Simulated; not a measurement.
A set of 12 reactions (redistribution), with CCSD(T)/CBS values in kJ/mol:

```tsv
reaction	ΔE
`C[SiH](C)[SnH3]` + `F[SiH2]O[SiH2]Cl` → `Cl[SiH2][O][SnH3]` + `C[SiH](C)[SiH2]F`	121.6
`C[O][AlH][SH]` + `CN(C)[SiH3]` → `C[O][AlH2]` + `CN(C)[SiH2]S`	45.6
`FB([SiH3])[SeH]` + `CNC(N)[SiH3]` → `NC([SiH3])[SeH]` + `CNB(F)[SiH3]`	-74.7
`C=C[SiH2]O[SiH](F)F` + `FC[SiH2][SiH3]` → `C=C[SiH2]O[SiH2]F` + `FC[SiH2][SiH2]F`	48.0
`FC[TeH]` + `ClC[SiH2][SnH3]` → `ClC[SiH2][TeH]` + `F[CH2][SnH3]`	-38.4
`O=C[SiH2][SiH2][SiH3]` + `[SiH3][GeH2][GeH2][SiH2][GeH3]` → `[SiH3][SiH2][SiH2][GeH2][SiH2][GeH3]` + `O=[CH][GeH2][SiH3]`	18.7
`C[Si](N)(O)O[SiH3]` + `Cl[Si](Cl)(Cl)Br` → `C[Si](N)(O)Br` + `[SiH3]O[Si](Cl)(Cl)Cl`	-18.8
`F[SiH](Cl)C#[C][GeH3]` + `F[SiH3]` → `F[SiH](F)Cl` + `[SiH3]C#[C][GeH3]`	-20.3
`[OH][Mg][F]` + `[F][Ga]([Cl])[Br]` → `[F][Mg][Br]` + `[OH][Ga]([F])[Cl]`	-21.7
`CS[SiH](O)F` + `C[N]([GeH3])[InH2]` → `C[N]([GeH3])[SiH](O)F` + `C[S][InH2]`	-78.4
`BB[SiH3]` + `C[O][Zn][OH]` → `[OH][Zn][O][SiH3]` + `BBC`	-223.1
`CC(C)[O][Sn][OH]` + `[SiH]Br` → `[OH][Sn][Br]` + `CC(C)O[SiH]`	-88.3
```

Calculated with an electronic-structure code (gas phase, PBE0-D4/def2-TZVP geometries, no zero-point term in ΔE). CCSD(T)/CBS adds triple-zeta CCSD(T) − MP2 to the extrapolated MP2 energy (def2 sets, frozen cores). This one scheme is used for every species. Functionals use def2-TZVPP. B3LYP here is the variant with VWN-RPA as its local correlation; programs differ in this. Elements past krypton have def2 core potentials. For Br, Ga, Ge, In, Mg, Se, Sn, Te outer-core shells are correlated without core-valence functions, which leaves a few kJ/mol of doubt a bond. Scalar relativity is left out up to krypton. One conformer a species, not always the lowest.

(1) Give the mean, mean absolute and largest difference (level minus CCSD(T)/CBS, kJ/mol) for: PBE-D4, r2SCAN-D4, ωB97M-V, PBE, r2SCAN, PBE0, B3LYP, HF/def2-TZVPP, CCSD/def2-TZVPP, CCSD(T)/def2-TZVPP, HF/def2-QZVPP, MP2/def2-QZVPP, SCS-MP2/def2-QZVPP, MP2/CBS(def2). (Estimate.)

The largest T1 diagnostic in the set is 0.017, for `C[O][Zn][OH]` (customary mark 0.02).

CCSD(T)/CBS is a level of theory with its own doubt, and the functionals carry their triple-zeta basis error, so these figures describe this set and don't rank the functionals.

## Answers

(1) The calculation gave: 
| level | mean | mean absolute | largest |
| --- | --- | --- | --- |
| PBE-D4 | 2.3 | 6.6 | 33.8 |
| r2SCAN-D4 | 0.0 | 3.7 | 12.7 |
| ωB97M-V | -1.0 | 2.0 | -8.6 |
| PBE | 1.9 | 6.2 | 33.5 |
| r2SCAN | -0.1 | 3.7 | 12.6 |
| PBE0 | 0.0 | 4.0 | 18.6 |
| B3LYP | -0.9 | 3.5 | 10.7 |
| HF/def2-TZVPP | -6.5 | 10.1 | -24.3 |
| CCSD/def2-TZVPP | -1.0 | 2.2 | -7.0 |
| CCSD(T)/def2-TZVPP | -0.2 | 1.4 | -4.1 |
| HF/def2-QZVPP | -6.9 | 10.3 | -24.0 |
| MP2/def2-QZVPP | -0.9 | 3.1 | -13.5 |
| SCS-MP2/def2-QZVPP | -1.8 | 3.0 | -11.8 |
| MP2/CBS(def2) | -0.7 | 3.5 | -13.8 |

Wall-clock times of runs on species here (3 to 20 atoms): PBE-D4/def2-TZVPP single point (48 runs), 0.65 to 11 s each on 2 to 6 threads, plus one NVIDIA H100 GPU for 10 of the runs; B97M-V/def2-TZVPP single point (30 runs), 1.9 to 21 s each on 2 to 6 threads, plus one NVIDIA H100 GPU for 4 of the runs; PBE0-D4/def2-TZVP relaxation (48 runs), 2.8 s to 2.4 min each on 2 to 6 threads, plus one NVIDIA H100 GPU for 12 of the runs; PBE0-D4/def2-TZVP vibrational analysis (28 runs), 7.5 s to 6.3 min each on 2 to 4 threads, plus one NVIDIA H100 GPU for 3 of the runs. They ran on various AMD EPYC, Arm Neoverse and Intel Xeon processors (where recorded). Some hosts and some GPUs were shared, so the times are rough. The program was a development build.
